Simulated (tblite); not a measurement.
Parent: `[SH:1][SiH2:2][NH:3][CH:4]1[CH2:5][CH2:6]1` with H–S1–Si2–N3 -56°, S1–Si2–N3–C4 175°, Si2–N3–C4–C5 -70°, C3H9NSSi.

The geometries are computed with GFN2-xTB (gas phase). One conformer each, not checked by frequencies here.

```
coordinate of the parent    value
                  S1–Si2  2.150 Å
                  Si2–N3  1.712 Å
                   N3–C4  1.427 Å
                   C4–C5  1.497 Å
                   C5–C6  1.499 Å
                   C4–C6  1.499 Å
               S1–Si2–N3   105.4°
               Si2–N3–C4   123.2°
                N3–C4–C5   118.2°
                N3–C4–C6   118.5°
                C5–C4–C6    60.1°
                C4–C5–C6    60.0°
                C4–C6–C5    59.9°
```

Task: How does the shared frame change in `[CH3:1]/[N:2]=[CH:3]/[C:4]1([NH:5][SiH2:6][SH:7])[CH2:8][CH2:9]1` with N2–C3–C4–N5 0°, C3–C4–N5–Si6 -163°, C4–N5–Si6–S7 -179°, N5–Si6–S7–H 48°, C5H12N2SSi? Atoms pair as S1 = S7, Si2 = Si6, N3 = N5, C4 = C4, C5 = C8, C6 = C9 (parent first).

Result: 
```json
{"parent": "S1–Si2", "relative": "S7–Si6", "value in the relative": "2.147 Å", "change": "-0.003"}
{"parent": "Si2–N3", "relative": "Si6–N5", "value in the relative": "1.704 Å", "change": "-0.008"}
{"parent": "N3–C4", "relative": "N5–C4", "value in the relative": "1.422 Å", "change": "-0.005"}
{"parent": "C4–C5", "relative": "C4–C8", "value in the relative": "1.511 Å", "change": "+0.014"}
{"parent": "C5–C6", "relative": "C8–C9", "value in the relative": "1.494 Å", "change": "-0.005"}
{"parent": "C4–C6", "relative": "C4–C9", "value in the relative": "1.514 Å", "change": "+0.015"}
{"parent": "S1–Si2–N3", "relative": "S7–Si6–N5", "value in the relative": "105.3°", "change": "-0.1"}
{"parent": "Si2–N3–C4", "relative": "Si6–N5–C4", "value in the relative": "127.2°", "change": "+4.0"}
{"parent": "N3–C4–C5", "relative": "N5–C4–C8", "value in the relative": "120.7°", "change": "+2.5"}
{"parent": "N3–C4–C6", "relative": "N5–C4–C9", "value in the relative": "119.5°", "change": "+1.0"}
{"parent": "C5–C4–C6", "relative": "C8–C4–C9", "value in the relative": "59.2°", "change": "-0.9"}
{"parent": "C4–C5–C6", "relative": "C4–C8–C9", "value in the relative": "60.5°", "change": "+0.5"}
{"parent": "C4–C6–C5", "relative": "C4–C9–C8", "value in the relative": "60.3°", "change": "+0.4"}
```

Of the parent's bonds, C4–C5 and C4–C6 change most and about equally (+0.014 to +0.015 Å). Bonds of the relative outside the shared frame: C1–N2 1.427, N2=C3 1.258, C3–C4 1.470 Å. Point group C1 → C1.

Task: How does the shared frame change in `[N:1]#[C:2][CH2:3][C:4]1([NH:5][SiH2:6][SH:7])[CH2:8][CH2:9]1` with C2–C3–C4–N5 62°, C3–C4–N5–Si6 140°, C4–N5–Si6–S7 -179°, N5–Si6–S7–H 52°, C5H10N2SSi? Atoms pair as S1 = S7, Si2 = Si6, N3 = N5, C4 = C4, C5 = C9, C6 = C8 (parent first).

Result: 
```tsv
parent	relative	value in the relative	change
S1–Si2	S7–Si6	2.145 Å	-0.005
Si2–N3	Si6–N5	1.712 Å	0.000
N3–C4	N5–C4	1.425 Å	-0.002
C4–C5	C4–C9	1.495 Å	-0.002
C5–C6	C9–C8	1.503 Å	+0.004
C4–C6	C4–C8	1.505 Å	+0.006
S1–Si2–N3	S7–Si6–N5	105.5°	+0.1
Si2–N3–C4	Si6–N5–C4	126.2°	+3.0
N3–C4–C5	N5–C4–C9	120.0°	+1.8
N3–C4–C6	N5–C4–C8	120.0°	+1.5
C5–C4–C6	C9–C4–C8	60.1°	0.0
C4–C5–C6	C4–C9–C8	60.3°	+0.3
C4–C6–C5	C4–C8–C9	59.6°	-0.3
```

Of the parent's bonds, S1–Si2 and C4–C6 change most and about equally (-0.005 to +0.006 Å). Bonds of the relative outside the shared frame: N1≡C2 1.143, C2–C3 1.441, C3–C4 1.529 Å. Point group C1 → C1.

Run times: 3 timed runs behind this (GFN2-xTB geometry optimisation; inputs of 15 to 21 atoms) took 0.92 to 3.2 s of wall time each, on one thread of Arm Neoverse N1. The hosts were shared with other jobs, which can slow a run.
